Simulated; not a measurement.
Consider the cleavage of the Si–Si bond: `C=C[SiH2][SiH](F)F` + HCl → `C=C[SiH2]Cl` + `F[SiH2]F`.

Program: an electronic-structure code. Geometries: PBE0-D4/def2-TZVP. ΔE: electronic, gas phase. CCSD(T)/CBS adds triple-zeta CCSD(T) − MP2 to the extrapolated MP2 energy (def2 sets, frozen cores). This one scheme is used for every species. Each species was taken in one conformer, which may not be the lowest.

```tsv
species	HF/CBS(def2) energy (Eh)
`C=C[SiH2][SiH](F)F`	-856.26886
HCl	-460.11403
`C=C[SiH2]Cl`	-827.19666
`F[SiH2]F`	-489.23692
```

Q: Work out ΔE.

A: ΔE = (-827.19666) + (-489.23692) − (-856.26886) − (-460.11403) = -0.05069 Eh = -1.38 eV. CCSD(T)/CBS gives -1.16 eV.

Largest T1 diagnostic among the species: 0.013.

In def2-TZVPP, CCSD(T) changes the Hartree–Fock value by +0.23 eV (the triples alone add +0.02 eV) and MP2 changes it by +0.11 eV. The D4 term adds +0.05 eV with B3LYP and +0.03 eV with PBE0; it sums over pairs of atoms, weighted by their polarisabilities, and B3LYP, whose exchange is more repulsive, gets the larger term.

B3LYP here is the variant with VWN-RPA as its local correlation; programs differ in this.

Wall-clock times of runs on species here: PBE0-D4/def2-TZVP relaxation (4 runs), 0.65 to 43 s each. They ran on 2 to 4 threads of AMD EPYC 7R13 or Arm Neoverse V2 (where recorded), plus one NVIDIA H100 GPU for one of the runs. Some shared hosts and GPUs; development build.
